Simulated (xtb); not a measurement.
C6H5CuO, singlet, from a rough starting geometry (GFN-xTB shapes and energies of metal compounds can be far from the true ones); xtb with GFN2-xTB.

xtb was given this input:
```
$ xtb mol.xyz --gfn 2 --opt vtight --json

# file mol.xyz
13

Cu     0.48237091     0.21261173     0.87618873
C     -1.34608889    -0.39751510     0.02300032
C     -0.40287709    -1.29341540    -0.32851236
C      0.61389970    -0.71089258    -1.11657448
C      0.18804959     0.67679879    -1.18856029
C     -0.99745345     0.85430991    -0.55919823
H     -2.25972167    -0.62583165     0.53229415
H     -0.44645033    -2.39561802    -0.10012056
H      1.49242009    -1.14894240    -1.54970443
H      0.70794946     1.41176193    -1.77801954
H     -1.54404040     1.79238889    -0.46286068
O      1.94302334     0.87843081     3.31375352
C      1.39964472     0.62688589     2.31418897
```

The log (banner, timings and long lists left out):

```
   ID    Z sym.   atoms
    1   29 Cu     1
    2    6 C      2-6, 13
    3    1 H      7-11
    4    8 O      12

           -------------------------------------------------
          |                Calculation Setup                |
           -------------------------------------------------

molecular fragmentation (1/2 indicates fragments):
1111111111122
# atoms in fragment 1/2:    11     2
 fragment masses (1/2) :      128.64       28.01
CMA distance (Bohr)    :   6.283
constraining FC (au)   :  0.0500

           -------------------------------------------------
          |                 G F N 2 - x T B                 |
           -------------------------------------------------

          ...................................................
          :                      SETUP                      :
          :.................................................:
          :  # basis functions                  43          :
          :  # atomic orbitals                  42          :
          :  # shells                           22          :
          :  # electrons                        46          :
          :  max. iterations                   250          :
          :  Hamiltonian                  GFN2-xTB          :
          :  restarted?                      false          :
          :  GBSA solvation                  false          :
          :  PC potential                    false          :
          :  electronic temp.          300.0000000     K    :
          :  accuracy                    1.0000000          :
          :  -> integral cutoff          0.2500000E+02      :
          :  -> integral neglect         0.1000000E-07      :
          :  -> SCF convergence          0.1000000E-05 Eh   :
          :  -> wf. convergence          0.1000000E-03 e    :
          :  Broyden damping             0.4000000          :
          :  net charge                          0          :
          :  unpaired electrons                  0          :
          ...................................................

 iter      E             dE          RMSdq      gap      omega  full diag
   1    -23.5050140 -0.235050E+02  0.510E+00    4.19       0.0  T
   2    -23.5353652 -0.303513E-01  0.296E+00    1.36       1.0  T
   3    -23.5146251  0.207401E-01  0.252E+00    2.88       1.0  T
   4    -23.5636901 -0.490649E-01  0.539E-01    1.28       1.0  T
   5    -23.5672300 -0.353989E-02  0.410E-01    1.70       1.0  T
   6    -23.5691948 -0.196485E-02  0.157E-01    1.53       1.0  T
   7    -23.5688050  0.389846E-03  0.181E-01    1.65       1.0  T
   8    -23.5692301 -0.425126E-03  0.652E-02    1.53       1.0  T
   9    -23.5692151  0.149423E-04  0.690E-02    1.52       1.0  T
  10    -23.5692843 -0.691724E-04  0.393E-02    1.54       1.0  T
  11    -23.5693105 -0.262234E-04  0.870E-03    1.56       3.2  T
  12    -23.5693110 -0.503711E-06  0.347E-03    1.56       8.0  T
  13    -23.5693105  0.575290E-06  0.536E-03    1.57       5.2  T
  14    -23.5693110 -0.558598E-06  0.133E-03    1.56      20.9  T
  15    -23.5693111 -0.307011E-07  0.649E-04    1.56      42.7  T
  16    -23.5693111 -0.950149E-08  0.945E-05    1.56     293.5  T

   *** convergence criteria satisfied after 16 iterations ***

         :::::::::::::::::::::::::::::::::::::::::::::::::::::
         ::                     SUMMARY                     ::
         :::::::::::::::::::::::::::::::::::::::::::::::::::::
         :: total energy             -23.245239976189 Eh    ::
         :: gradient norm              0.149485715361 Eh/a0 ::
         :: HOMO-LUMO gap              1.562446076328 eV    ::
         ::.................................................::
         :: SCC energy               -23.569284192208 Eh    ::
         :: -> isotropic ES            0.020677139553 Eh    ::
         :: -> anisotropic ES          0.001368017563 Eh    ::
         :: -> anisotropic XC          0.007302889135 Eh    ::
[...]
 * total energy  :   -23.2569082 Eh     change       -0.1901852E-02 Eh
 * total energy  :   -23.2570052 Eh     change       -0.9702479E-04 Eh
 * total energy  :   -23.2570429 Eh     change       -0.3762394E-04 Eh
 * total energy  :   -23.2570589 Eh     change       -0.1605873E-04 Eh
 * total energy  :   -23.2570739 Eh     change       -0.1496786E-04 Eh
 * total energy  :   -23.2570799 Eh     change       -0.6026989E-05 Eh
 * total energy  :   -23.2570858 Eh     change       -0.5912834E-05 Eh
 * total energy  :   -23.2570874 Eh     change       -0.1577443E-05 Eh
 * total energy  :   -23.2570882 Eh     change       -0.8154031E-06 Eh
 * total energy  :   -23.2570885 Eh     change       -0.2464076E-06 Eh
 * total energy  :   -23.2570886 Eh     change       -0.1099168E-06 Eh
 * total energy  :   -23.2570886 Eh     change       -0.3167237E-07 Eh
   *** GEOMETRY OPTIMIZATION CONVERGED AFTER 14 ITERATIONS ***
         :: total energy             -23.257088611968 Eh    ::
[...]
        32                          0.1573339               4.2813
        33                          0.2404019               6.5417
        34                          0.2404305               6.5424
       ...                                ...                  ...
        42                          0.9443939              25.6983
      -------------------------------------------------------------
                  HL-Gap            0.0689093 Eh            1.8751 eV
             Fermi-level           -0.3266388 Eh           -8.8883 eV

     #   Z          covCN         q      C6AA      α(0)
     1  29 Cu       4.534     0.214   145.928    27.507
     2   6 C        3.743    -0.066    21.846     6.668
     3   6 C        3.743    -0.066    21.846     6.668
     4   6 C        3.743    -0.066    21.846     6.668
     5   6 C        3.743    -0.066    21.846     6.668
     6   6 C        3.743    -0.066    21.846     6.668
     7   1 H        0.926     0.018     2.759     2.598
     8   1 H        0.926     0.018     2.759     2.598
     9   1 H        0.926     0.018     2.759     2.598
    10   1 H        0.926     0.018     2.759     2.598
    11   1 H        0.926     0.018     2.759     2.598
    12   8 O        0.856    -0.089    16.350     5.421
    13   6 C        1.741     0.115    28.443     8.627

 Mol. C6AA /au·bohr⁶  :       2752.558197
 Mol. C8AA /au·bohr⁸  :      93544.302034
 Mol. α(0) /au        :         87.882708

Wiberg/Mayer (AO) data.
largest (>0.10) Wiberg bond orders for each atom

 ---------------------------------------------------------------------------
     #   Z sym  total        # sym  WBO       # sym  WBO       # sym  WBO
 ---------------------------------------------------------------------------
     1  29 Cu   2.275 --    13 C    1.042     5 C    0.207     4 C    0.207
                             6 C    0.207     3 C    0.207     2 C    0.207
                            12 O    0.178
     2   6 C    3.984 --     3 C    1.305     6 C    1.305     7 H    0.971
                             1 Cu   0.207
     3   6 C    3.984 --     2 C    1.305     4 C    1.305     8 H    0.971
                             1 Cu   0.207
     4   6 C    3.984 --     5 C    1.305     3 C    1.305     9 H    0.971
                             1 Cu   0.207
     5   6 C    3.984 --     6 C    1.305     4 C    1.305    10 H    0.971
                             1 Cu   0.207
     6   6 C    3.984 --     2 C    1.305     5 C    1.305    11 H    0.971
                             1 Cu   0.207
     7   1 H    1.000 --     2 C    0.971
     8   1 H    1.000 --     3 C    0.971
     9   1 H    1.000 --     4 C    0.971
    10   1 H    1.000 --     5 C    0.971
    11   1 H    1.000 --     6 C    0.971
    12   8 O    2.570 --    13 C    2.307     1 Cu   0.178
    13   6 C    3.584 --    12 O    2.307     1 Cu   1.042
 ---------------------------------------------------------------------------

Topologies differ in total number of bonds
Writing topology from bond orders to xtbtopo.mol

molecular dipole:
                 x           y           z       tot (Debye)
 q only:        0.345       0.152       0.577
   full:        0.131       0.057       0.219       0.665
molecular quadrupole (traceless):
                xx          xy          yy          xz          yz          zz
 q only:        0.149      -0.226       0.559      -0.835      -0.370      -0.708
  q+dip:        0.602      -0.812       2.096      -3.086      -1.355      -2.698
   full:        0.603      -0.811       2.096      -3.086      -1.353      -2.699

optimized geometry written to: xtbopt.xyz

           -------------------------------------------------
          | TOTAL ENERGY              -23.257088611968 Eh   |
          | GRADIENT NORM               0.000052470017 Eh/α |
          | HOMO-LUMO GAP               1.875116583347 eV   |
           -------------------------------------------------
```
